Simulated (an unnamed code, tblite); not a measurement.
Cost and result up the ladder for InMe3 (C3H9In) (13 atoms). The state is a singlet with charge 0. Geometry: r2SCAN-D4/def2-SVP.

Cartesian coordinates in Å:
```
In -0.0032 -0.0034 0.0044
C -0.9862 1.9200 0.2959
H -1.9177 2.0044 -0.2830
H -0.3085 2.7347 -0.0081
H -1.2172 2.0686 1.3632
C 1.8155 -0.4746 1.1094
H 2.6537 -0.6100 0.4062
H 1.6917 -1.4232 1.6566
H 2.0838 0.3155 1.8260
C -0.8330 -1.4486 -1.4003
H -0.2618 -2.3884 -1.4184
H -0.8382 -1.0206 -2.4162
H -1.8787 -1.6744 -1.1357
```

The unnamed code on 4 threads of AMD EPYC 7R43 on a shared host; xTB runs through tblite. Times are rough, summed over both states, and most runs start from the orbitals of an earlier one. PBE0-D4/def2-TZVP serves as the yardstick here, not as an exact answer. The other state is a doublet.

In the def2 sets In takes a core potential; there is no spin–orbit coupling. The xTB rows come from tblite. HOMO above LUMO, or a gap near zero within one spin, warns that the state may not be the lowest or that an electron is smeared out.

Run but left out: PBE-D4/def2-TZVP (charge +1 doublet: an occupied level 0.31 eV above an empty one).

Raw xTB energies of ions are shifted by several eV.

```json
{"level": "r2SCAN-D4/def2-TZVP", "functions": "197", "vertical IE (eV)": "8.71", "difference from PBE0-D4/def2-TZVP (eV)": "-0.18", "remarks": "gap within one spin near zero (+1 doublet)"}
{"level": "GFN2-xTB", "functions": "30", "vertical IE (eV)": "12.78", "difference from PBE0-D4/def2-TZVP (eV)": "3.89", "remarks": "–"}
{"level": "GFN1-xTB", "functions": "39", "vertical IE (eV)": "13.10", "difference from PBE0-D4/def2-TZVP (eV)": "4.21", "remarks": "–"}
{"level": "PBE0-D4/def2-TZVP", "functions": "197", "vertical IE (eV)": "8.89", "difference from PBE0-D4/def2-TZVP (eV)": "0.00", "remarks": "–"}
```

Q: Estimate how long each takes.

A: PBE0-D4/def2-TZVP 18 s; r2SCAN-D4/def2-TZVP 22 s. On shared hardware such times vary by a factor of up to 3.
